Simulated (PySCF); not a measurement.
Here is a job for PySCF.
```python
from pyscf import gto, scf, dft

mol = gto.Mole()
mol.atom = '''
    C     0.00386916    0.00066529    0.10150064
    H     0.00046091    0.97908788   -0.31139250
    H    -0.05672986   -2.16357347   -0.77654576
'''
mol.basis = '3-21g'
mol.spin = 2
mol.verbose = 4
mol.build()

mf = dft.UKS(mol)
mf.xc = 'pbe0'
mf.kernel()
mo_i, mo_e, stable_i, stable_e = mf.stability(internal=True, external=False, return_status=True, nroots=6, tol=1e-6)
print('internally stable:', stable_i, ' externally stable:', stable_e)
if not stable_i:
    umf = mf.copy()
    umf.scf_summary = {}
    umf.kernel(umf.make_rdm1(mo_i, mf.mo_occ))
mf.analyze()
```

Give the HOMO energy at the level PBE0/3-21G run with PySCF.

-6.87 eV

Give the <S^2> at the level PBE0/3-21G.

2.219

Estimate the number of basis functions that PBE0/3-21G returns for this input.

13

What is the computed total energy (PBE0/3-21G)?

-38.7146 Eh

What dipole moment does PBE0/3-21G give?

1.22 D

These values belong to the state on which the SCF converged, which isn't shown to be the lowest.
